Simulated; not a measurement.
Consider the ligand exchange at the Al–C bond: `CN[CH2][AlH][NH2]` + `BS` → `B[S][AlH][NH2]` + `CNC`.

Calculated with an electronic-structure code (gas phase, PBE0-D4/def2-TZVP geometries, no zero-point term in ΔE). CCSD(T)/CBS adds triple-zeta CCSD(T) − MP2 to the extrapolated MP2 energy (def2 sets, frozen cores). This one scheme is used for every species. DFT in def2-TZVPP. One conformer a species, not always the lowest.

```json
{"level": "r2SCAN-D4", "ΔE (kJ/mol)": "-117.0"}
{"level": "PBE0-D4", "ΔE (kJ/mol)": "-115.8"}
{"level": "ωB97M-V", "ΔE (kJ/mol)": "-112.2"}
{"level": "SCS-MP2/def2-QZVPP", "ΔE (kJ/mol)": "-121.6"}
```

Question: What does CCSD(T)/CBS give? (An estimate is asked.)

Answer: Computed: -118.6 kJ/mol. The listed levels differ from it by 1.6, 2.8, 6.4, -3.0 kJ/mol.

Largest T1 diagnostic among the species: 0.015.

In def2-TZVPP, CCSD(T) changes the Hartree–Fock value by +14.1 kJ/mol (the triples alone add +1.0 kJ/mol) and MP2 changes it by +9.4 kJ/mol. From PBE to PBE0 (25 % exact exchange), in def2-TZVPP and without D4, ΔE moves by −5.4 kJ/mol.

CCSD(T)/CBS has its own doubt, a few kJ/mol and more with outer-core shells, so smaller differences from it don't rank the levels.

Wall-clock times of runs on species here (5 to 14 atoms): PBE0-D4/def2-TZVPP single point (4 runs), 0.55 to 6 s each on 2 to 4 threads; PBE0-D4/def2-TZVP vibrational analysis (3 runs), 8 s to 2 min each on 2 threads. They ran on various AMD EPYC and Arm Neoverse processors (where recorded). Some hosts were shared, and the program was a development build.
